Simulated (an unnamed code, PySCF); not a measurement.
This singlet lies 1.00 eV below the relaxed triplet at the level B3LYP/cc-pVTZ // PBE0-D3(BJ)/def2-TZVP (unnamed code).

Calculation: PBE0-D3(BJ)/def2-TZVP in PySCF.

```python
import json, numpy as np
from pyscf import gto, dft
from fastk import lowrank_exchange
atoms = """
C      1.926804    -0.016580     0.593630
C      0.801278    -0.274345     0.226467
C     -0.433937    -0.707671    -0.265388
N     -1.451039     0.065291    -0.001839
H      2.922879     0.190661     0.906264
H     -2.368515    -0.193589    -0.330470
H     -1.397464     0.936237     0.523427
"""
def scf(charge, spin, dm0=None):
    mol = gto.M(atom=atoms, basis='def2-tzvp', ecp={}, charge=charge, spin=spin, verbose=4, max_memory=1680)
    mf = dft.KS(mol, xc='pbe0').density_fit(auxbasis="def2-universal-jkfit")
    mf.disp = 'd3bj'
    mf.grids.level = 3
    mf.conv_tol = 1e-8
    mf.max_cycle = 60
    mf.kernel(dm0)
    if not mf.converged:
        mf = mf.newton().run(mf.mo_coeff, mf.mo_occ).undo_soscf()
    return mf
mf = scf(0, 0)
lowrank_exchange(mf)  # same exchange matrices as the stock routine, built faster for response steps
e, occ = np.ravel(mf.mo_energy), np.ravel(mf.mo_occ)
ev = 27.211386245988
occupied, empty = np.sort(e[occ > 0]) * ev, np.sort(e[occ == 0]) * ev
print("highest occupied levels (eV):", np.round(occupied[-6:], 3))
print("lowest empty levels (eV):", np.round(empty[:6], 3))
res = dict(converged=bool(mf.converged), energy=mf.e_tot, dispersion=float(mf.get_dispersion()) if mf.do_disp() else 0.0, nlc=bool(mf.do_nlc()), nao=mf.mol.nao, cycles=mf.cycles,
           occupied=occupied[-8:].tolist(), empty=empty[:8].tolist(), dipole=mf.dip_moment().tolist(), s2=float(mf.spin_square()[0]),
           mulliken=mf.mulliken_pop(verbose=3)[1].tolist(), meta_lowdin=mf.mulliken_meta(verbose=3)[1].tolist())
mf.grids = dft.gen_grid.Grids(mf.mol).set(level=1).build()  # coarser grid for the response steps
res["stable_to_uks"] = bool(mf.stability(internal=False, external=True, return_status=True)[3])
json.dump(res, open("result.json", "w"))
```

Output (fastk is a local helper that only speeds up exchange builds; the second block of atomic charges is the meta-Löwdin one):

```
nuclear repulsion = 90.799952880129
number of shells = 56
number of NR pGTOs = 208
number of NR cGTOs = 142
basis = def2-tzvp
ecp = {}

******** <class 'pyscf.df.df_jk.DFRKS'> ********
method = DFRKS
initial guess = minao
damping factor = 0
level_shift factor = 0
DIIS = <class 'pyscf.scf.diis.CDIIS'>
diis_start_cycle = 1
diis_space = 8
diis_damp = 0
SCF conv_tol = 1e-08
SCF conv_tol_grad = None
SCF max_cycles = 60
direct_scf = False
XC library pyscf.dft.libxc version 7.1.2
    S. Lehtola, C. Steigemann, M. J. T. Oliveira, and M. A. L. Marques,  SoftwareX 7, 1–5 (2018)
XC functionals = pbe0
    C. Adamo and V. Barone,  J. Chem. Phys. 110, 6158 (1999)
    M. Ernzerhof and G. E. Scuseria,  J. Chem. Phys. 110, 5029 (1999)
radial grids:
    Treutler-Ahlrichs [JCP 102, 346 (1995); DOI:10.1063/1.469408] (M4) radial grids

becke partition: Becke, JCP 88, 2547 (1988); DOI:10.1063/1.454033
grids dens level: 3
symmetrized grids: False
small_rho_cutoff = 0
Initial guess from minao.
tot grids = 85680
******** <class 'pyscf.df.df.DF'> ********
auxbasis = def2-universal-jkfit
Calc dispersion correction with DFTD3.
Parameters: xc=pbe0, version=d3bj, atm=False
init E= -171.125223250973
  HOMO = -0.240681582823967  LUMO = -0.12435603649778  gap/eV = 3.16538
cycle= 1 E= -170.555969771428  delta_E= 0.569  |g|= 0.349  |ddm|= 2.47
  HOMO = -0.169204893148198  LUMO = -0.0203532091017813  gap/eV = 4.05046
cycle= 2 E= -170.554908520239  delta_E= 0.00106  |g|= 0.355  |ddm|=  1.2
  HOMO = -0.218236012247942  LUMO = -0.058777616281084  gap/eV = 4.33908
cycle= 3 E= -170.590120413912  delta_E= -0.0352  |g|= 0.0909  |ddm|= 0.588
  HOMO = -0.221234052266958  LUMO = -0.0614446878988382  gap/eV = 4.34809
cycle= 4 E= -170.591714085849  delta_E= -0.00159  |g|= 0.0293  |ddm|= 0.0667
  HOMO = -0.220500247821441  LUMO = -0.0587653624868025  gap/eV = 4.40103
cycle= 5 E= -170.591880254984  delta_E= -0.000166  |g|= 0.00592  |ddm|= 0.0276
  HOMO = -0.219886240389243  LUMO = -0.0586018679445672  gap/eV = 4.38877
cycle= 6 E= -170.59188794172  delta_E= -7.69e-06  |g|= 0.00239  |ddm|= 0.0167
  HOMO = -0.220112176214137  LUMO = -0.0587497401120416  gap/eV = 4.39090
cycle= 7 E= -170.591889225276  delta_E= -1.28e-06  |g|= 0.000481  |ddm|= 0.00359
  HOMO = -0.220130854597599  LUMO = -0.0587422292766533  gap/eV = 4.39161
cycle= 8 E= -170.591889239854  delta_E= -1.46e-08  |g|= 0.000428  |ddm|= 0.000703
  HOMO = -0.220106920206511  LUMO = -0.0587220123895378  gap/eV = 4.39151
cycle= 9 E= -170.591889289026  delta_E= -4.92e-08  |g|= 6.58e-05  |ddm|= 0.000531
  HOMO = -0.220112319203338  LUMO = -0.0587242548198503  gap/eV = 4.39159
cycle= 10 E= -170.591889290205  delta_E= -1.18e-09  |g|= 8.46e-06  |ddm|= 0.000104
  HOMO = -0.220113450185856  LUMO = -0.0587246567271436  gap/eV = 4.39161
Extra cycle  E= -170.591889290215  delta_E= -1.03e-11  |g|= 1e-05  |ddm|= 3.36e-05
converged SCF energy = -170.591889290215
highest occupied levels (eV): [-15.051 -13.766 -10.911  -8.798  -8.25   -5.99 ]
lowest empty levels (eV): [-1.598  0.459  1.955  2.135  2.405  3.066]
Calc dispersion correction with DFTD3.
Parameters: xc=pbe0, version=d3bj, atm=False
Dipole moment(X, Y, Z, Debye): -1.57632,  2.35512,  1.09216
 ** Mulliken atomic charges  **
charge of    0C =     -0.13954
charge of    1C =     -0.01716
charge of    2C =     -0.22588
charge of    3N =     -0.28802
charge of    4H =      0.18154
charge of    5H =      0.26541
charge of    6H =      0.22364
 ** Mulliken atomic charges  **
charge of    0C =     -0.20207
charge of    1C =     -0.05187
charge of    2C =     -0.15302
charge of    3N =     -0.25984
charge of    4H =      0.17954
charge of    5H =      0.26484
charge of    6H =      0.22242
tot grids = 28080
rhf_real2complex: lowest eigs of H = [0.08134943 0.18356041 0.18434032]
<class 'pyscf.df.df_jk.DFRKS'> wavefunction is stable in the real -> complex stability analysis
rhf_external: lowest eigs of H = [0.03207396 0.09117128 0.13119787]
<class 'pyscf.df.df_jk.DFRKS'> wavefunction is stable in the RHF/RKS -> UHF/UKS stability analysis
```

Cost: around 25 core-seconds (rough).
